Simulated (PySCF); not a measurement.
Geometry:
```json
{"atom": "Cu1", "x (Å)": "0.002", "y (Å)": "0.004", "z (Å)": "-0.588"}
{"atom": "N2", "x (Å)": "-0.001", "y (Å)": "-0.014", "z (Å)": "1.368"}
{"atom": "H3", "x (Å)": "-0.188", "y (Å)": "0.911", "z (Å)": "1.759"}
{"atom": "H4", "x (Å)": "0.894", "y (Å)": "-0.321", "z (Å)": "1.752"}
{"atom": "H5", "x (Å)": "-0.714", "y (Å)": "-0.642", "z (Å)": "1.744"}
{"atom": "C6", "x (Å)": "0.004", "y (Å)": "0.024", "z (Å)": "-2.435"}
{"atom": "N7", "x (Å)": "0.003", "y (Å)": "0.039", "z (Å)": "-3.600"}
```

[PySCF 2.14.0 with density-fitted response routines: structure optimised with PBE0-D3(BJ)/def2-SVP; shielding tensors at B3LYP/pcSseg-1 (pcSseg-2 on Cu) (GIAO); no relativistic terms; one computed conformer; no solvent; averaged over atoms made equivalent by symmetry, fast rotation or ring inversion]

Shifts are taken against calculated references (same method and geometry level): $^{13}$C, $^{1}$H vs TMS; NH3 for $^{15}$N.

```tsv
atoms	nucleus	count	δ (ppm)
H3/H4/H5	$^{1}$H	3	1.53
C6	$^{13}$C	1	?
N7	$^{15}$N	1	360.8
N2	$^{15}$N	1	?
```

Complete the table.

Answers


- C6: 131.6 ppm, carbon bonded to Cu, N
- N2: 6.0 ppm, nitrogen bonded to Cu, 3 H

Exchangeable OH/NH protons stand at their gas-phase positions; hydrogen bonding in a real sample shifts them, mostly to higher δ. Shifts are as computed, not scaled to solution data. Of 1211 compounds with measured shifts, 218 miss one by over three times the rms of a fit or turn the order of signals round; such compounds aren't used in these exercises. Experimental scales use liquid or dissolved standards, which lie at an offset from isolated NH3 (liquid NH3: subtract about 20 ppm). Unscaled 15N shifts of sp2 nitrogen come out 20 to 40 ppm too high even then.

Cost: the B3LYP/pcSseg-1 Cu:pcSseg-2 NMR shielding run behind this (7 atoms in its input) needed 9.4 s (wall time) on one thread (processor not recorded).
